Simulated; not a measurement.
Calculated with an electronic-structure code (gas phase, PBE0-D4/def2-TZVP geometries, no zero-point term in ΔE). CBS: MP2 limit from def2 TZ/QZ plus the TZ coupled-cluster correction, frozen cores. Functionals use def2-TZVPP. B3LYP here is the variant with VWN-RPA as its local correlation; programs differ in this. For Ge outer-core shells are correlated without core-valence functions, which leaves a few kJ/mol of doubt a bond. Scalar relativity is left out up to krypton. Each species was taken in one conformer, which may not be the lowest.

`CC(C)(C)[CH2][Ge]([F])([F])[F]` + `CC(C)(C)N` → `CC(C)(C)[NH][Ge]([F])([F])[F]` + `CC(C)(C)C`  (ligand exchange at a Ge–C bond)

```json
{"level": "B3LYP-D4", "ΔE (kJ/mol)": "-20.1"}
{"level": "CAM-B3LYP", "ΔE (kJ/mol)": "-22.1"}
```

Question: What does CCSD(T)/CBS give? (Estimate.)

Answer: Computed: -19.7 kJ/mol. The listed levels differ from it by -0.4, -2.4 kJ/mol.

Largest T1 diagnostic among the species: 0.011.

From BLYP to BHLYP (50 % exact exchange), in def2-TZVPP and without D4, ΔE moves by −9.0 kJ/mol. Leaving LDA and LC-ωPBE aside and taking each functional with its dispersion term where it has one, the values, not all of them listed here, spread over 11.4 kJ/mol, from BHLYP-D4 to PBE-D4. In def2-TZVPP, CCSD(T) changes the Hartree–Fock value by +10.2 kJ/mol (the triples alone add +1.1 kJ/mol) and MP2 changes it by +9.5 kJ/mol.

CCSD(T)/CBS has its own doubt, a few kJ/mol and more with outer-core shells, so smaller differences from it don't rank the levels.

Wall-clock times of runs on species here (16 to 20 atoms): LC-wPBE/def2-TZVPP single point (3 runs), 2.8 to 16 s each on one NVIDIA H100 GPU, with 2 to 4 threads; PBE0-D4/def2-TZVP vibrational analysis, 5.1 min on 4 threads. The processor was AMD EPYC 7R13 (where recorded). Some hosts and some GPUs were shared, and the program was a development build.
